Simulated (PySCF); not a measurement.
Geometry:
```json
{"atom": "C1", "x (Å)": "2.519", "y (Å)": "-0.044", "z (Å)": "-0.864"}
{"atom": "O2", "x (Å)": "1.526", "y (Å)": "-0.811", "z (Å)": "-0.265"}
{"atom": "C3", "x (Å)": "0.566", "y (Å)": "-0.038", "z (Å)": "0.419"}
{"atom": "C4", "x (Å)": "-0.335", "y (Å)": "-0.945", "z (Å)": "1.209"}
{"atom": "C5", "x (Å)": "-1.665", "y (Å)": "-0.830", "z (Å)": "1.092"}
{"atom": "C6", "x (Å)": "-2.247", "y (Å)": "0.198", "z (Å)": "0.160"}
{"atom": "Si7", "x (Å)": "-0.703", "y (Å)": "0.896", "z (Å)": "-0.699"}
{"atom": "H8", "x (Å)": "2.107", "y (Å)": "0.659", "z (Å)": "-1.618"}
{"atom": "H9", "x (Å)": "3.086", "y (Å)": "0.557", "z (Å)": "-0.123"}
{"atom": "H10", "x (Å)": "3.216", "y (Å)": "-0.725", "z (Å)": "-1.372"}
{"atom": "H11", "x (Å)": "1.083", "y (Å)": "0.662", "z (Å)": "1.112"}
{"atom": "H12", "x (Å)": "0.129", "y (Å)": "-1.688", "z (Å)": "1.866"}
{"atom": "H13", "x (Å)": "-2.334", "y (Å)": "-1.475", "z (Å)": "1.673"}
{"atom": "H14", "x (Å)": "-2.981", "y (Å)": "-0.249", "z (Å)": "-0.531"}
{"atom": "H15", "x (Å)": "-2.790", "y (Å)": "0.983", "z (Å)": "0.715"}
{"atom": "H16", "x (Å)": "-0.584", "y (Å)": "0.471", "z (Å)": "-2.127"}
{"atom": "H17", "x (Å)": "-0.613", "y (Å)": "2.388", "z (Å)": "-0.629"}
```

Geometry: PBE0-D3(BJ)/def2-SVP; GIAO absolute shieldings from PySCF 2.14, gas phase, non-relativistic, averaged over equivalent atoms.

At PBE0/pcSseg-1 (176 basis functions, 27 s wall time on 1 thread of an Arm Neoverse V2, shared host):
| atoms | σ (ppm) |
| --- | --- |
| C4 | 39.3 |
| C5 | 44.5 |
| C3 | 105.5 |
| C1 | 124.8 |
| C6 | 170.4 |
| O2 | 305.0 |
| Si7 | 380.2 |
| H12 | 25.01 |
| H13 | 25.23 |
| H17 | 26.88 |
| H16 | 27.03 |
| H11 | 27.25 |
| H8/H9/H10 | 28.02 |
| H14 | 29.51 |
| H15 | 29.67 |

Q: Estimate the result of repeating the calculation with CAM-B3LYP/pcSseg-1.

A: 
```tsv
atoms	σ at CAM-B3LYP/pcSseg-1	change
C4	34.5	-4.8
C5	39.9	-4.6
C3	103.9	-1.6
C1	122.6	-2.2
C6	169.7	-0.7
O2	309.7	+4.7
Si7	370.7	-9.5
H12	25.16	+0.15
H13	25.35	+0.12
H17	27.03	+0.15
H16	27.15	+0.12
H11	27.47	+0.22
H8/H9/H10	28.06	+0.04
H14	29.70	+0.19
H15	29.87	+0.20
```

The largest change is at Si7 (silicon bonded to 2 C, 2 H, in a 5-membered ring). Cost: 176 basis functions, 27 s wall time on 1 thread of an Arm Neoverse V2, shared host. The order of the carbon signals is the same at both levels.
